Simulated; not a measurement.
Relaxation path of C2H4OSi2 (drawn as O1[SiH2]C2=C1[SiH2]2). Calculation: PBE0/def2-TZVP, restricted as run.

```xyz
9

C     -0.1812     0.2925     0.1748
Si     1.6087     0.4880     0.3619
O      1.3253    -0.9232    -0.5448
C     -0.0290    -0.8243    -0.5295
Si    -1.7950    -0.4212    -0.3356
H      2.0021     0.3312     1.7619
H      2.0817     1.6786    -0.3249
H     -2.5360    -0.9891     0.7966
H     -2.4766     0.3675    -1.3604
```
Charge 0, spin multiplicity 1.

Energy above the end point at the optimiser's evaluations (trial steps that it rejected included):

(evaluation, kcal/mol): (1, 30.87); (2, 5.40); (3, 1.15); (4, 1.15); (5, 0.18); (6, 0.06); (7, 0.00); (8, 0.00); (9, 0.00)

Distances along the way (Å):

```csv
evaluation,Si2–C4
1,2.28
2,2.18
4,2.04
5,2.05
7,2.06
9,2.06
```

Outcome: all drawn bonds are kept; the Si2–C4 distance across the four-membered ring shortens to 2.06 Å, still longer than an ordinary Si–C bond; minimum (Cs). Another start of this set ends 72.1 kcal/mol lower at this level (bonds 1 C–C, 2 C–H, 2 C–Si, 2 H–Si, 2 O–Si; Cs).
